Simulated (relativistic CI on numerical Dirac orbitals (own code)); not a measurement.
## Electric-dipole lines of Md LXIII

These numbers are calculated, not measured: Dirac-Coulomb-Breit CI, KLI orbitals optimised for each configuration, model QED (radiative potential, 1s self-energy scaled to tabulated hydrogen-like ionisation energies), unscaled Slater integrals (own radial code, finite nucleus).

CI space (outside the closed core [Ar] 3d10): 4s2.4p6.4d3, 4s2.4p6.4d2.4f, 4s2.4p5.4d4, 4s2.4p5.4d3.4f, 4s.4p6.4d4, 4s.4p6.4d3.4f, 4s2.4p6.4d.4f.5s, 4s2.4p6.4d2.5s, 4s2.4p6.4d2.5p, 4s2.4p5.4d3.5s, 4p6.4d4.4f, 4s2.4p6.4d2.5f, 4s.4p6.4d2.4f.5s, 4s2.4p6.4d.5s.5p, 4s2.4p6.4d2.6s, 4s2.4p6.4d2.6p, 4s2.4p6.4d2.6f, 4s2.4p6.4d2.7p, 4s2.4p6.4d.4f2, 4s2.4p6.4f3, 4s2.4p5.4d.4f3, 4s.4p6.4d.4f3, 4s2.4p6.4f2.5s, 4p6.4d5, 4p5.4d6, 4p5.4d5.4f, 4s2.4p6.4d.5s2, 4s2.4p6.4f.5s2, 4s2.4p5.4d.4f.5s2, 4s.4p6.4d.4f.5s2. Double excitations out of closed p, d and f shells are left out; levels of such configurations are missing from the list, as are those of other unlisted configurations, and high levels can miss mixing partners. These lack a partner that the ground configuration has and come out too high: 4s2.4p6.4d2.5p, 4s2.4p5.4d3.5s, 4s2.4p6.4d2.5f, 4s2.4p6.4d2.6s, 4s2.4p6.4d2.6p.

```tsv
λ vac (nm)	Lower	Upper	A (s⁻¹)	log gf	S velocity/length
1.5550	4s2.4p6.4d3 2D_3/2 [1]	4s2.4p5.4d4 4D°_1/2 [353]	2.75e+13	0.30	0.89
2.7330	4s2.4p6.4d3 2D_3/2 [1]	4s2.4p6.4d2.4f 2F°_5/2 [52]	7.39e+12	0.70	0.89
2.7359	4s2.4p6.4d3 4F_5/2 [2]	4s2.4p6.4d2.4f 4G°_7/2 [126]	2.14e+12	0.28	0.89
2.7397	4s2.4p6.4d3 4F_5/2 [2]	4s2.4p6.4d2.4f 4G°_5/2 [124]	4.56e+12	0.49	0.88
2.7438	4s2.4p6.4d3 4P_3/2 [3]	4s2.4p6.4d2.4f 4D°_3/2 [130]	4.21e+12	0.28	0.89
2.7549	4s2.4p6.4d3 2G_7/2 [5]	4s2.4p6.4d2.4f 2G°_9/2 [133]	2.53e+12	0.46	0.90
2.7605	4s2.4p6.4d3 4P_3/2 [3]	4s2.4p6.4d2.4f 4G°_5/2 [124]	2.79e+12	0.28	0.88
2.7634	4s2.4p6.4d3 2D_3/2 [1]	4s2.4p6.4d2.4f 2D°_3/2 [47]	6.59e+12	0.48	0.89
2.7660	4s2.4p6.4d3 2G_7/2 [5]	4s2.4p6.4d2.4f 2H°_9/2 [129]	2.00e+12	0.36	0.89
2.7779	4s2.4p6.4d3 2H_9/2 [4]	4s2.4p6.4d2.4f 2I°_11/2 [125]	5.04e+12	0.85	0.94
2.7781	4s2.4p6.4d3 2G_7/2 [5]	4s2.4p6.4d2.4f 4G°_7/2 [126]	2.57e+12	0.38	0.86
2.7923	4s2.4p6.4d3 4F_7/2 [8]	4s2.4p6.4d2.4f 2F°_7/2 [190]	2.71e+12	0.40	0.89
2.8031	4s2.4p6.4d3 2D_5/2 [7]	4s2.4p6.4d2.4f 2D°_3/2 [141]	4.56e+12	0.33	0.90
2.8090	4s2.4p6.4d3 2D_5/2 [7]	4s2.4p6.4d2.4f 2D°_5/2 [140]	5.08e+12	0.56	0.86
2.8131	4s2.4p6.4d3 4F_7/2 [8]	4s2.4p6.4d2.4f 4G°_9/2 [187]	2.26e+12	0.43	0.90
2.8319	4s2.4p6.4d3 2D_5/2 [7]	4s2.4p6.4d2.4f 2F°_7/2 [136]	3.65e+12	0.55	0.92
2.8352	4s2.4p6.4d3 4F_9/2 [9]	4s2.4p6.4d2.4f 4G°_9/2 [187]	3.01e+12	0.56	0.86
2.8361	4s2.4p6.4d3 4F_9/2 [9]	4s2.4p6.4d2.4f 2H°_11/2 [186]	2.53e+12	0.56	0.93
2.8687	4s2.4p6.4d3 4F_5/2 [2]	4s2.4p6.4d2.4f 2G°_7/2 [103]	1.47e+12	0.16	0.91
2.8695	4s2.4p6.4d3 2H_11/2 [13]	4s2.4p6.4d2.4f 2I°_13/2 [188]	3.03e+12	0.72	0.98
2.8707	4s2.4p6.4d3 2F_7/2 [14]	4s2.4p6.4d2.4f 2G°_9/2 [195]	2.86e+12	0.55	0.91
2.8747	4s2.4p6.4d3 2H_11/2 [13]	4s2.4p6.4d2.4f 2H°_11/2 [186]	2.50e+12	0.57	0.85
2.9002	4s2.4p6.4d3 2H_9/2 [4]	4s2.4p6.4d2.4f 2G°_9/2 [106]	2.41e+12	0.48	0.87
3.0086	4s2.4p6.4d3 2G_9/2 [18]	4s2.4p5.4d4 2F°_7/2 [228]	3.52e+12	0.58	0.84
3.0408	4s2.4p6.4d3 2H_11/2 [13]	4s2.4p5.4d4 2G°_9/2 [179]	3.32e+12	0.66	0.86
3.0579	4s2.4p6.4d3 4F_9/2 [9]	4s2.4p5.4d4 4D°_7/2 [176]	2.76e+12	0.49	0.84
3.1013	4s2.4p6.4d3 2H_9/2 [4]	4s2.4p5.4d4 2F°_7/2 [92]	1.74e+12	0.30	0.84
3.1294	4s2.4p6.4d3 2G_9/2 [18]	4s2.4p5.4d4 4F°_9/2 [221]	3.36e+12	0.69	0.85
3.1649	4s2.4p6.4d3 2H_11/2 [13]	4s2.4p5.4d4 2H°_11/2 [170]	1.87e+12	0.53	0.75
3.2758	4s2.4p6.4d3 2G_9/2 [18]	4s2.4p6.4d2.4f 2H°_11/2 [210]	2.10e+12	0.61	0.95
```

Terms are leading LS components. Brackets give the number of a level in order of energy, since labels repeat. The list gives strong lines, with weight on those to low levels, among the lowest 400 of 9109 levels, so that lines to higher ones, which can be the strongest, are missing. Levels whose partners in the same complex of configurations lie outside the list can be far off, and so can their lines. Rates are taken at the computed energies, electric ones in the length gauge. A velocity-to-length ratio far from 1 marks an uncertain rate.

At this charge energies of transitions that change n are usually good to better than 1 %, and those within a shell (Δn = 0) to a few per cent.

LS names give the leading component of a level, which can be under half, so a name can repeat, a term be missing and a line seem to break the LS rules.

Timing: the run behind this needed 15 s of wall time on one thread of Intel Xeon Platinum 8375C (Ice Lake). The host was shared with other jobs, which can slow a run.
